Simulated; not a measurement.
Input:

Input:
```yaml
crystal:
  periodic: [false, false, false]
  atoms:
    - {symbol: Cd, position_ang: [-0.00000000, -0.00000000, -1.44592233]}
    - {symbol: I, position_ang: [0.00000000, 0.00000000, 1.30951456]}
basis:
  gaussian:
    orbitals: def2-SVP
magnetization: {spin_polarized: true, initial_magnetization: 1}
correlation: {method: ccsd_t, electrons: outside_noble_gas}
```

What final total energy does it print?

-463.89916 Eh (CCSD(T)/def2-SVP). The basis has 57 functions.

The spin state was set by rule; other spins were not relaxed.
